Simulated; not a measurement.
C₂H₆ClSi (`[CH2]C[SiH2]Cl`) radical. Charge 0, multiplicity 2.

Z-matrix (Å, degrees):
```
C
Si 1 1.883
C 1 1.472 2 106.5
H 1 1.094 2 108.0 3 -121.5
H 1 1.094 2 108.0 3 121.5
Cl 2 2.066 1 111.1 3 180.0
H 2 1.482 1 110.1 3 -60.9
H 2 1.482 1 110.1 3 60.8
H 3 1.082 1 120.9 2 86.5
H 3 1.082 1 120.9 2 -86.5
```

**Question.** List the harmonic frequencies (cm⁻¹, unscaled) at PBE0-D4/def2-TZVP. (Estimate.)

**Answer.** The calculation gave: 92, 131, 234, 247, 493, 520, 531, 677, 702, 769, 854, 946, 957, 1093, 1120, 1237, 1430, 1468, 2242, 2252, 3052, 3113, 3172, 3277.

**Question.** Is this a minimum?

**Answer.** Yes, all 24 modes are real.

**Question.** Give the ideal-gas thermochemistry at 298.15 K and 1 bar (rigid rotor, harmonic oscillator; point group Cs, symmetry number 1).

**Answer.** Zero-point energy 183.1 kJ/mol; H(298) − E = 202.5 kJ/mol; entropy 337.2 J/(mol·K), of which translation 165.5, rotation 109.5, vibration 56.4, electronic 5.8; G(298) − E = 102.0 kJ/mol. Modes under 100 cm⁻¹ are hindered rotations or soft bends, so the harmonic entropy is rough.

**Question.** And at 400, 500, 600, 800 and 1000 K?

**Answer.** 
| T (K) | H − E (kJ/mol) | S (J/mol/K) | G − E (kJ/mol) |
| --- | --- | --- | --- |
| 400 | 213.7 | 369.3 | 66.0 |
| 500 | 226.5 | 397.8 | 27.6 |
| 600 | 240.7 | 423.7 | -13.5 |
| 800 | 272.3 | 469.0 | -102.9 |
| 1000 | 307.2 | 507.9 | -200.7 |

**Question.** Rotational constants (cm⁻¹)?

**Answer.** 0.5133, 0.06537, 0.06061.

Wall-clock times of runs on this molecule (10 atoms): PBE0-D4/def2-TZVP relaxation, 8 s; PBE0-D4/def2-TZVP vibrational analysis, 54 s. They ran on 4 threads of AMD EPYC 9R45. The hosts were shared, so the times are rough. The program was a development build.
